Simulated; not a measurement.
Values are calculated unless marked as measured or tabulated.
Excited configurations of neutral seaborgium: one electron is placed in a higher orbital outside [Rn] 5f14 6d3 7s2. The ground configuration is [Rn] 5f14 6d4 7s2. Level of theory: scalar-relativistic Kohn-Sham, PBE, spin-unpolarised, spherical densities, finite nucleus; Fermi nuclear charge, rms radius 5.97 fm (estimated from 0.836 A^(1/3) + 0.57 fm) (a radial shooting solver on a logarithmic mesh with Libxc functionals). Excitation = E - E(ground); binding = E(ion) - E, where the ion is the core of charge +1; n* = 1/sqrt(2 binding) in atomic units, and the quantum defect is n - n*.

outer orbital  excitation (eV)  binding (eV)     n*  quantum defect  eigenvalue (eV)
6f                       6.708         0.919  3.848           2.152           -0.430
7p                       3.192         4.435  1.752           5.248           -2.154
7d                       6.064         1.563  2.951           4.049           -0.722
7f                       6.986         0.641  4.608           2.392           -0.367

The Delta-SCF ionisation energy is 7.627 eV (NIST Atomic Spectra Database: 7.8 eV, semi-empirical). Self-interaction in the functional shifts the binding energies and quantum defects, so they are the method's values and not measured ones. Spin polarisation and multiplet splitting are left out, so open shells lie too high by an amount that depends on their filling. Spin-orbit splitting is averaged out at the scalar-relativistic level.

Beside tabulated values, note that spin-unpolarised runs miss the spin-polarisation part of the exchange energy of open shells, and scalar-relativistic runs lack spin-orbit coupling.

Cost: 6 timed runs behind this took 0.18 to 0.26 s of wall time each (median 0.2 s), on one thread (processor not recorded).
